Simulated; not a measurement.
Species: [Co(NH3)4]2+ (charge 2, multiplicity 4).

Give a relaxed geometry from PBE-D3(BJ)/def2-SVP.

This is not unique; one that fits is the end point of this relaxation (other conformers can exist).
Z-matrix (Å, degrees):
```
Co
N 1 2.0638
H 2 1.0361 1 114.09
H 2 1.0361 3 104.48 1 -125.27
H 2 1.0361 3 104.48 4 -109.47
N 1 2.0638 2 109.47 3 -60.41
H 6 1.0360 1 114.10 2 -60.38
H 6 1.0360 7 104.48 1 -125.26
H 6 1.0360 7 104.48 8 -109.47
N 1 2.0638 2 109.47 3 179.59
H 10 1.0361 1 114.09 2 179.60
H 10 1.0361 11 104.48 1 -125.27
H 10 1.0361 11 104.48 12 -109.47
N 1 2.0638 2 109.47 3 59.59
H 14 1.0360 1 114.10 2 59.62
H 14 1.0360 15 104.48 1 -125.26
H 14 1.0360 15 104.48 16 -109.47
```
